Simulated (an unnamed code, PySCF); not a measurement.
This unnamed-code input computes a PBE0/def2-TZVPD energy:

Unnamed-code input:
```yaml
crystal:
  periodic: [false, false, false]
  atoms:
    - {symbol: Cl, position_ang: [2.20117906, 0.66357172, -0.00536219]}
    - {symbol: C, position_ang: [1.04587591, -0.72740512, -0.04515045]}
    - {symbol: C, position_ang: [-0.22361785, -0.35495185, -0.01120358]}
    - {symbol: Cl, position_ang: [-0.98245898, 1.29616010, 0.06745311]}
    - {symbol: Cl, position_ang: [-1.50892881, -1.57772348, -0.04220127]}
basis:
  gaussian:
    orbitals: def2-TZVPD
hamiltonian:
  xc: {name: PBE0}
total_charge: -1
output: {forces: true}
```

### Question
Write an input for the same energy in PySCF and say what it gives.

### Answer

```python
from pyscf import gto, scf, dft

mol = gto.M(
    atom='''
    Cl    2.20117906    0.66357172   -0.00536219
    C     1.04587591   -0.72740512   -0.04515045
    C    -0.22361785   -0.35495185   -0.01120358
    Cl   -0.98245898    1.29616010    0.06745311
    Cl   -1.50892881   -1.57772348   -0.04220127
    ''',
    basis='def2-tzvpd',
    charge=-1,
    spin=0,
    verbose=4,
)

mf = dft.RKS(mol, xc='pbe0').density_fit(auxbasis='def2-universal-jkfit')
mf.grids.level = 3
mf.conv_tol = 1e-9
mf.max_cycle = 100
mf.max_memory = 1500
mf.kernel()
if not mf.converged:
    mf = mf.newton()
    mf.kernel(mf.make_rdm1())
mf.analyze()
```
It gives -1456.31736 Eh, and the unnamed code -1456.31735 Eh, a difference of 0.01 mEh.

It need not be the lowest isomer of its formula. Whether it binds its extra electron was not tested at this geometry.
